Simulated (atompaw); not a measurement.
**uranium (U): PAW (atompaw) pseudisation with LDA (PW92), scalar-relativistic reference atom.**

```
Element                 : uranium
Generator               : atompaw 4.2.0.5
Type                    : PAW
Functional              : LDA (PW92)
Relativity              : scalar-relativistic
Frozen core             : [Rn]
Valence charge          : 6
Reference configuration : 5f3 6d1 7s2 7p0
Partial waves           : 7s (bound): rc 3.00 bohr; 7s channel at 1.85 Ry: rc 3.00 bohr; 7p (bound, empty): rc 3.00 bohr; 7p channel at 0.4 Ry: rc 3.00 bohr; 6d (bound): rc 2.75 bohr; 6d channel at 1.95 Ry: rc 2.75 bohr; 5f (bound): rc 3.00 bohr; 5f channel at 0.2 Ry: rc 3.00 bohr
Local potential         : vpsmatchnc scheme with l = 4 at 0.5 Ry, radius 2.90 bohr
Core correction         : smooth core density matched at 1.70 bohr
Augmentation charge     : besselshape compensation charge, radius 2.50 bohr; PAW radius 3.00 bohr; waves and projectors: custom rrkj gramschmidtortho
```

All-electron outer shells of the reference configuration (LDA (PW92), scalar-relativistic, ld1.x):

| shell | level (eV) | outermost node (bohr) | outermost maximum (bohr) |
| --- | --- | --- | --- |
| 6s | -48.09 | 0.78 | 1.35 |
| 6p | -23.37 | 0.89 | 1.61 |
| 7s | -4.40 | 1.75 | 3.46 |
| 5f | -3.49 | 0.44 | 1.07 |
| 6d | -2.47 | 1.07 | 2.41 |
| 7p | -1.22 | 2.22 | 4.97 |

Is a potential produced?

No. atompaw 4.2.0.5 stopped with "atompaw: The overlap operator has at least one negative eigenvalue!": the overlap operator built from these waves and projectors is not positive definite.

Time and hardware: the atompaw run behind this lasted 10 s of wall time on one thread (processor not recorded).
